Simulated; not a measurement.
C$_{7}$H$_{7}$O, charge +1, singlet, at a GFN2-xTB geometry of the parent state (a state made from the parent by changing its charge); SVWN5/STO-3G run with an electronic-structure code.

Input for the program:
Input:
```yaml
crystal:
  periodic: [false, false, false]
  atoms:
    - {symbol: C, position_ang: [-2.81768532, -0.32396682, -0.28307830]}
    - {symbol: C, position_ang: [-1.33807357, -0.15438107, -0.11596451]}
    - {symbol: C, position_ang: [-0.45240414, -0.50055926, -1.12825950]}
    - {symbol: C, position_ang: [0.91087715, -0.33804004, -0.99052910]}
    - {symbol: C, position_ang: [1.44538695, 0.18809075, 0.19017884]}
    - {symbol: O, position_ang: [2.79470630, 0.33489593, 0.29488929]}
    - {symbol: C, position_ang: [0.54307014, 0.51966633, 1.16818007]}
    - {symbol: C, position_ang: [-0.80371845, 0.37218053, 1.06496024]}
    - {symbol: H, position_ang: [-3.04678168, -1.32160158, -0.65455207]}
    - {symbol: H, position_ang: [-3.20055120, 0.39872599, -1.00414380]}
    - {symbol: H, position_ang: [-3.33746755, -0.17506653, 0.65995238]}
    - {symbol: H, position_ang: [-0.84191564, -0.90944101, -2.04981453]}
    - {symbol: H, position_ang: [1.59798091, -0.60875677, -1.77773074]}
    - {symbol: H, position_ang: [3.00717248, 0.70565301, 1.15923371]}
    - {symbol: H, position_ang: [-1.46080448, 0.65337680, 1.87501403]}
basis:
  gaussian:
    orbitals: STO-3G
hamiltonian:
  xc: {name: SVWN5}
total_charge: 1
```

What the program printed (banner, timings and long lists left out):

```
Functional definition: SVWN5
670 factors; integrals over basis functions are off by at most 4.4e-5 eV
mean field evaluation 1: about -9205.9747 eV, gradient 3.0e1 eV
mean field evaluation 2: about -9161.2110 eV, gradient 1.1e2 eV
mean field evaluation 4: about -9207.7203 eV, gradient 2.0e1 eV
mean field evaluation 8: about -9207.4733 eV, gradient 2.0e1 eV
mean field evaluation 16: about -9209.3526 eV, gradient 1.6e-5 eV
mean field -9209.35260377 eV, -338.4374658650 hartree, gradient 1.6e-5 eV, S^2 0.000000; 2 other end points of the search recorded, 0 dependent functions left out
reference -9209.35263119 eV, -338.4374668729 hartree; 28, 28 occupied and 19, 19 virtual orbitals, 670 factors
Total energy: -9209.35263119 eV, -338.4374668729 hartree
```
